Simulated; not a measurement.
Results of a calculation; reference values are marked as such.
All-electron atom: Pu+ in [Rn] 5f6 7s1.

Level of theory: Dirac Kohn-Sham, exchange-only B88, spin-unpolarised, spherical densities, finite nucleus; open shells fill j = l - 1/2 first; Fermi nuclear charge, rms radius 5.8948 fm (a radial shooting solver on a logarithmic mesh with Libxc functionals).

Energy parts (eV):
total: -807246.21
kinetic: 998882.29
electron-nucleus: -2092555.70
Hartree: 299874.84
exchange: -13447.64

Orbitals (lengths in bohr, moments of r in powers of bohr; <r^-3> diverges for s and p1/2; r(max) is where P^2 peaks):
1s1/2: occ. 2; eigenvalue (eV) -121883.0; r(max) 0.007817; small-component weight 1.34e-01
2s1/2: occ. 2; eigenvalue (eV) -22954.09; r(max) 0.04699; small-component weight 3.17e-02
2p1/2: occ. 2; eigenvalue (eV) -22178.36; r(max) 0.03331; small-component weight 3.19e-02
2p3/2: occ. 4; eigenvalue (eV) -17916.51; <r^-3> 38230; r(max) 0.04250; small-component weight 2.67e-02
3s1/2: occ. 2; eigenvalue (eV) -5836.164; r(max) 0.1328; small-component weight 1.09e-02
3p1/2: occ. 2; eigenvalue (eV) -5476.718; r(max) 0.1226; small-component weight 1.09e-02
3p3/2: occ. 4; eigenvalue (eV) -4489.251; <r^-3> 9571; r(max) 0.1409; small-component weight 9.36e-03
3d3/2: occ. 4; eigenvalue (eV) -3913.794; <r^-3> 1707; r(max) 0.1081; small-component weight 9.26e-03
3d5/2: occ. 6; eigenvalue (eV) -3715.778; <r^-3> 1297; r(max) 0.1129; small-component weight 8.88e-03
4s1/2: occ. 2; eigenvalue (eV) -1507.011; r(max) 0.2951; small-component weight 3.99e-03
4p1/2: occ. 2; eigenvalue (eV) -1342.738; r(max) 0.2907; small-component weight 3.90e-03
4p3/2: occ. 4; eigenvalue (eV) -1082.487; <r^-3> 2555; r(max) 0.3258; small-component weight 3.31e-03
4d3/2: occ. 4; eigenvalue (eV) -819.3958; <r^-3> 429.5; r(max) 0.3132; small-component weight 3.10e-03
4d5/2: occ. 6; eigenvalue (eV) -771.8450; <r^-3> 317.3; r(max) 0.3232; small-component weight 2.96e-03
4f5/2: occ. 6; eigenvalue (eV) -425.6657; <r^-3> 79.38; r(max) 0.2735; small-component weight 2.62e-03
4f7/2: occ. 8; eigenvalue (eV) -413.0440; <r^-3> 74.08; r(max) 0.2778; small-component weight 2.56e-03
5s1/2: occ. 2; eigenvalue (eV) -339.3471; r(max) 0.6098; small-component weight 1.31e-03
5p1/2: occ. 2; eigenvalue (eV) -274.3054; r(max) 0.6257; small-component weight 1.22e-03
5p3/2: occ. 4; eigenvalue (eV) -211.0953; <r^-3> 617.5; r(max) 0.6980; small-component weight 1.01e-03
5d3/2: occ. 4; eigenvalue (eV) -115.4504; <r^-3> 86.42; r(max) 0.7505; small-component weight 8.08e-04
5d5/2: occ. 6; eigenvalue (eV) -106.0654; <r^-3> 62.80; r(max) 0.7741; small-component weight 7.62e-04
6s1/2: occ. 2; eigenvalue (eV) -53.4615; r(max) 1.298; small-component weight 3.12e-04
6p1/2: occ. 2; eigenvalue (eV) -34.7988; r(max) 1.417; small-component weight 2.46e-04
6p3/2: occ. 4; eigenvalue (eV) -25.0125; <r^-3> 89.79; r(max) 1.624; small-component weight 1.80e-04
7s1/2: occ. 1; eigenvalue (eV) -8.3178; r(max) 3.353; small-component weight 4.02e-05
5f5/2: occ. 6; eigenvalue (eV) -7.1505; <r^-3> 6.688; r(max) 0.9869; small-component weight 3.29e-04
5f7/2: occ. 0; eigenvalue (eV) -6.1565; <r^-3> 5.949; r(max) 1.008; small-component weight 3.09e-04

The highest occupied level is 5f5/2 at -7.151 eV. The electron density at the nucleus is 7.247e+06 e/bohr^3. Summed over all electrons, <r^2> = 75.27 bohr^2, which gives a Langevin (diamagnetic) susceptibility term of -59.6 x 10^-6 cm^3/mol.

The calculation behind this took 0.3 s on one thread (processor not recorded).
